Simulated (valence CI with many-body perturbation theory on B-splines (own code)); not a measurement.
Values are calculated unless marked as measured or tabulated.
Level structure of Rn35+

Method: valence CI with perturbative core correlation (CI+MBPT): five valence electrons over a frozen Dirac-Fock core [Kr] 4d10, radial functions for each j: 7 s, 7 p, 7 d, 7 f, 4 g, 2 h, with the one-electron correlation potential Σ1, the two-electron term Σ2, the three-electron term Σ3, Breit, model QED; selected CI, second order for the rest, scaled by the run's own slope (own B-spline code, finite nucleus).

The last digits are not significant, and no measured levels were compared; by estimate large intervals hold to a few tenths of a per cent, small ones and those within an open d or f shell to about a per cent. Among the levels kept, up to 960 cm⁻¹ of a level comes from second order outside the variational space, and about a tenth of that is noise between levels of different J, which matters for small intervals. Only levels of the ground parity were solved; by the run's estimate the other parity begins above the list, which can be wrong where configurations are misplaced.

Levels 181 to 194 of 194, with energies above the lowest level, 4f⁵ ⁴G°_5/2 [a]. "Leading %" is the weight of the configuration and term that name the level; weights of strongly mixed levels are sums over their largest components and can fall short.

```tsv
No.	Configuration	Term	J	E (cm⁻¹)	Leading %	Second component	g
181	4f⁵	²F°	5/2	440930	35	22 % 4f⁵ ²D°	0.946
182	4f⁵	²H°	11/2	441260	48	24 % 4f⁵ ²I°	1.059
183	4f⁵	²D°	3/2	446910	56	19 % 4f⁵ ⁴F°	0.867
184	4f⁵	²G°	7/2	459440	49	25 % 4f⁵ ²F°	1.024
185	4f⁵	²K°	13/2	461920	72	21 % 4f⁵ ²I°	0.971
186	4f⁵	²F°	5/2	466650	79	7 % 4f⁵ ⁴F°	0.913
187	4f⁵	²G°	9/2	469620	57	38 % 4f⁵ ²H°	1.028
188	4f⁵	²F°	7/2	477200	64	26 % 4f⁵ ²G°	1.082
189	4f⁵	²P°	3/2	482070	71	25 % 4f⁵ ²D°	1.198
190	4f⁵	²D°	5/2	483070	42	36 % 4f⁵ ²F°	1.071
191	4f⁵	²G°	7/2	496910	51	35 % 4f⁵ ²F°	1.001
192	4f⁵	²P°	1/2	499850	95	5 % 4f⁵ ⁴D°	0.630
193	4f⁵	²H°	9/2	507030	48	47 % 4f⁵ ²G°	1.009
194	4f⁵	²H°	11/2	509390	93		1.085
```

Names give the largest LS component (configuration and term), which can be under half, so a name can repeat, a term be missing and a line seem to break the LS rules; names also repeat where a configuration has a term twice.

The run behind this took 6.7 min of wall time on one thread of Intel Xeon at 2.3 GHz. The host was shared, so the time is rough.
